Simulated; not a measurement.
`N[SiH](F)S` + `CF` → `FC[SiH](F)S` + NH₃  (formal exchange of groups at the Si–N bond)

Gas-phase electronic energies from the program, PBE0-D4/def2-TZVP geometries. CCSD(T)/CBS adds triple-zeta CCSD(T) − MP2 to the extrapolated MP2 energy (def2 sets, frozen cores). This one scheme is used for every species. DFT in def2-TZVPP. HSE06 is defined as in plane-wave codes. One conformer a species, not always the lowest.

`N[SiH](F)S`:

```xyz
8

N     1.289   -0.519   -0.082
Si   -0.229    0.060    0.376
F    -1.375   -1.046    0.550
S    -0.869    1.343   -1.188
H     1.969   -0.825    0.592
H     1.487   -0.847   -1.013
H    -0.097    0.691    1.704
H    -2.175    1.142   -0.940
```

`CF`:

```xyz
5

C    -0.024    0.054    0.016
F     0.507   -1.164   -0.343
H    -0.857   -0.108    0.703
H    -0.377    0.568   -0.881
H     0.750    0.650    0.505
```

`FC[SiH](F)S`:

Z-matrix (Å, degrees):
```
C
Si 1 1.886
F 1 1.391 2 110.4
H 1 1.095 2 110.5 3 -119.8
H 1 1.095 2 111.2 3 120.0
S 2 2.111 1 109.6 3 45.2
F 2 1.598 1 107.8 3 -77.0
H 2 1.480 1 111.5 3 165.2
H 6 1.346 2 92.4 1 -37.2
```

NH₃:

```xyz
4

N    -0.180    0.171   -0.133
H    -0.587   -0.739    0.048
H     0.661    0.017   -0.675
H     0.106    0.551    0.760
```

```tsv
level	ΔE (eV)
B97M-V	0.90
HSE06-D4	0.87
BHLYP-D4	0.98
ωB97M-V	0.90
revPBE	0.81
PBE0	0.89
r2SCAN0	0.94
CCSD(T)/def2-SVP	0.90
```

Question: What does CCSD(T)/CBS give? (Best estimate.)

Answer: the program gave: +0.92 eV. The listed levels differ from it by -0.02, -0.05, 0.06, -0.02, -0.11, -0.03, 0.02, -0.02 eV.

Question: What do rigid-rotor, harmonic-oscillator terms from PBE0-D4/def2-TZVP frequencies (298.15 K, 1 bar) make of the CCSD(T)/CBS value? (An estimate is asked.)

Answer: the program gave: ΔZPE = -0.03 eV, ΔH = +0.91 eV, ΔS = -4 J/(mol·K), ΔG = +0.92 eV.

Largest T1 diagnostic among the species: 0.012.

In def2-TZVPP, CCSD(T) changes the Hartree–Fock value by −0.16 eV (the triples alone add −0.02 eV) and MP2 changes it by −0.12 eV. From BLYP to BHLYP (50 % exact exchange), in def2-TZVPP and without D4, ΔE moves by +0.12 eV.

CCSD(T)/CBS has its own doubt, a few kJ/mol and more with outer-core shells, so smaller differences from it don't rank the levels.

Wall-clock times of runs on species here (4 to 9 atoms): HSE06-D4/def2-TZVPP single point, 0.65 s on 2 threads; PBE0-D4/def2-TZVPP single point (4 runs), 0.46 to 3.2 s each on 2 to 4 threads; BHLYP-D4/def2-TZVPP single point (4 runs), 0.6 to 3.4 s each on 2 to 4 threads; wB97M-V/def2-TZVPP single point (4 runs), 1.9 to 12 s each on 2 to 4 threads; PBE0-D4/def2-TZVP relaxation (4 runs), 2.4 to 36 s each on 2 to 4 threads; PBE0-D4/def2-TZVP vibrational analysis (4 runs), 7.5 s to 1.9 min each on 2 to 4 threads. They ran on AMD EPYC 7R13 or Arm Neoverse V2 (where recorded). Some hosts were shared, and the program was a development build.
